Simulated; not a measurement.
C3H9AuF3P⁺, that is AuMe3(PF3) with one electron fewer. Total charge 1; doublet. Geometry PBE-D4/def2-SVP, that of the neutral singlet; atoms count from 1.

Cartesian coordinates in Å:
```
Au 0.0554 0.0598 0.0722
C -1.2070 1.0056 -1.4053
H -2.2631 0.9581 -1.0674
H -1.1391 0.5412 -2.4102
H -0.9138 2.0690 -1.4967
C 0.3632 1.9237 0.9264
H 0.8199 1.8247 1.9274
H -0.6086 2.4490 0.9846
H 1.0421 2.4782 0.2491
C 1.3138 -0.7735 1.5911
H 0.8234 -0.6321 2.5755
H 2.2777 -0.2266 1.5965
H 1.5175 -1.8525 1.4480
P -0.3858 -1.9712 -0.9732
F 0.2799 -3.3481 -0.4936
F -0.0570 -2.0757 -2.5366
F -1.9184 -2.4296 -0.9878
```

In the def2 sets Au takes a core potential; there is no spin–orbit coupling.

(1) Estimate the Mulliken populations from the PBE0/def2-TZVP orbitals of the program.

(2) Where does the spin sit?

(3) And the Mayer bond orders between heavy atoms (over 0.3)?

Results:

(1) 
```tsv
atom	charge (e)	spin (α − β)	d electrons
Au1	0.59	-0.07	9.15
C2	-0.54	0.55	–
H3	0.23	0.00	–
H4	0.20	0.00	–
H5	0.21	0.00	–
C6	-0.61	-0.04	–
H7	0.19	0.01	–
H8	0.19	0.01	–
H9	0.21	0.00	–
C10	-0.56	0.52	–
H11	0.23	0.00	–
H12	0.22	0.00	–
H13	0.20	0.00	–
P14	0.74	0.01	–
F15	-0.17	0.00	–
F16	-0.17	0.00	–
F17	-0.17	0.00	–
```
Mulliken values depend strongly on the basis.

(2) Summed by element: Au -0.07, C 1.03, H 0.03, P 0.01, F 0.00, of 1 unpaired in all. Largest on single atoms: C2 0.55, C10 0.52, Au1 -0.07.

(3) Au1–C2 0.56 (2.16 Å); Au1–C6 0.75 (2.07 Å); Au1–C10 0.58 (2.14 Å); Au1–P14 0.61 (2.33 Å); P14–F15 1.17 (1.60 Å); P14–F16 1.18 (1.60 Å); P14–F17 1.18 (1.60 Å).
